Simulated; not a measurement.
Reactions of CH$_{5}$FOSSi, SMILES `C[Si](O)(F)S`.

Gas-phase electronic energies from the program, PBE0-D4/def2-TZVP geometries. CCSD(T)/CBS is the MP2 limit (def2-TZVPP, def2-QZVPP) plus CCSD(T) − MP2 in def2-TZVPP, frozen cores. This one scheme is used for every species. Functionals use def2-TZVPP. Triplets are unrestricted, without spin–orbit coupling. Elements past krypton have def2 core potentials. For Ge, Li, Zr outer-core shells are correlated without core-valence functions, which leaves a few kJ/mol of doubt a bond. Scalar relativity is left out up to krypton. Each species was taken in one conformer, which may not be the lowest.

| reaction | CCSD(T)/CBS(def2) (kJ/mol) |
| --- | --- |
| `C[Si](O)(F)S` → `[CH2]` (triplet) + `O[SiH](F)S` | 486 |
| `C[Si](O)(F)S` + `[Li][OH]` → `O[SiH](F)S` + `[Li][O]C` | ? |
| `C[Si](O)(F)S` + `C[O][Ge][F]` → `CO[Si](C)(O)F` + `[F][Ge][SH]` | -53 |
| `C[Si](O)(F)S` → `OC[SiH](F)S` | 230 |
| `C[Si](O)(F)S` + `BF` → `C[Si](O)(S)BF` + H–F | ? |
| `C[Si](O)(F)S` + `O[Si]1(Cl)CO1` → `C[Si](O)(O)S` + `F[Si]1(Cl)CO1` | 10 |
| `C[Si](O)(F)S` + `[NH2][Zr]([OH])([OH])[F]` → `C[O][Zr]([NH2])([OH])[F]` + `O[SiH](F)S` | 98 |
| `C[Si](O)(F)S` + `BC[SiH2]CC` → `B[Si](C)(O)F` + `CC[SiH2]CS` | 176 |
| `C[Si](O)(F)S` + HCl → `C[Si](F)(S)Cl` + H₂O | 3 |
| `C[Si](O)(F)S` + `[OH][GeH]([F])[SiH3]` → `C[Si](O)(F)[SiH3]` + `[OH][GeH]([F])[SH]` | ? |

Fill in the missing values. (Estimate.)

The program gave: `C[Si](O)(F)S` + `[Li][OH]` → `O[SiH](F)S` + `[Li][O]C`: +108.4 kJ/mol; `C[Si](O)(F)S` + `BF` → `C[Si](O)(S)BF` + H–F: +181.2 kJ/mol; `C[Si](O)(F)S` + `[OH][GeH]([F])[SiH3]` → `C[Si](O)(F)[SiH3]` + `[OH][GeH]([F])[SH]`: +35.1 kJ/mol.

Largest T1 diagnostic: 0.016, for `[NH2][Zr]([OH])([OH])[F]`.

Wall times of runs on species here (2 to 16 atoms): PBE0-D4/def2-TZVPP single point (26 runs), 0.15 to 7 s each on 2 to 4 threads, plus one NVIDIA H100 GPU for 4 of the runs; PBE0-D4/def2-TZVP vibrational analysis (20 runs), 0.8 s to 3.5 min each on 2 to 4 threads. They ran on various AMD EPYC, Arm Neoverse and Intel Xeon processors (where recorded). Some hosts and some GPUs were shared, and the program was a development build.
